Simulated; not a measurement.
Reactions of CH₄BFO₂ (`OB(O)CF`).

Computed with an electronic-structure code on PBE0-D4/def2-TZVP structures; ΔE is electronic, products minus reactants. CBS: MP2 limit from def2 TZ/QZ plus the TZ coupled-cluster correction, frozen cores. This one scheme is used for every species, atoms too. No spin–orbit coupling; open shells (•) take unrestricted orbitals. Spin–orbit coupling would lower the free atoms: a little for B, C, F, O. For Ge, Se, Ti outer-core shells are correlated without core-valence functions, so the limit isn't a true one: a few kJ/mol of doubt a bond, and 10 to 20 or more in all where bonds break to atoms. Scalar relativity is left out up to krypton. Each species was taken in one conformer, which may not be the lowest.

```tsv
reaction	MP2/CBS(def2) (eV)	CCSD(T)/CBS(def2) (eV)
`OB(O)CF` + `B[NH][GeH3]` → `B[N]([GeH3])CF` + `OBO`	0.14	0.17
`OB(O)CF` + `C=CCO` → `C=CCOB(O)O` + `CF`	-1.46	-1.45
`OB(O)CF` → B• + C• + F• + 4 H• + 2 O•	39.80	38.61
`OB(O)CF` + `[CH3][AlH][SH]` → `[CH3][AlH][S]CF` + `OBO`	0.27	0.30
`OB(O)CF` + `C[S][Ti]([OH])([Cl])[Cl]` → `CSB(O)CF` + `[OH][Ti]([OH])([Cl])[Cl]`	0.42	0.33
`OB(O)CF` + `CCOC(F)F` → `OB(F)CF` + `CCOC(O)F`	-0.36	-0.35
`OB(O)CF` + `C[S][Ge][NH2]` → `CSB(O)CF` + `[NH2][Ge][OH]`	0.71	0.72
`OB(O)CF` + H₂ → `OBCF` + H₂O	1.04	1.01
`OB(O)CF` + `FC(F)(F)[SeH]` → `OB(O)[Se]C(F)(F)F` + `CF`	-0.86	-0.79
`OB(O)CF` + `F[B-]1(Cl)OC(C(F)(F)F)=CC(C(F)(F)F)=[O+]1` → `OB(Cl)CF` + `O[B-]1(F)OC(C(F)(F)F)=CC(C(F)(F)F)=[O+]1`	0.12	0.11
```

Largest T1 diagnostic: 0.025, for `C[S][Ti]([OH])([Cl])[Cl]`, so its coupled-cluster energy is less sure.

Wall times of runs on species here (2 to 18 atoms): PBE0-D4/def2-TZVP relaxation (25 runs), 0.15 to 58 s each on 2 to 11 threads, plus one NVIDIA H100 GPU for 7 of the runs; PBE0-D4/def2-TZVP vibrational analysis (14 runs), 0.15 s to 3.2 min each on 2 to 4 threads. They ran on various AMD EPYC and Arm Neoverse processors (where recorded). Some hosts and some GPUs were shared with other jobs. The program was a development build.
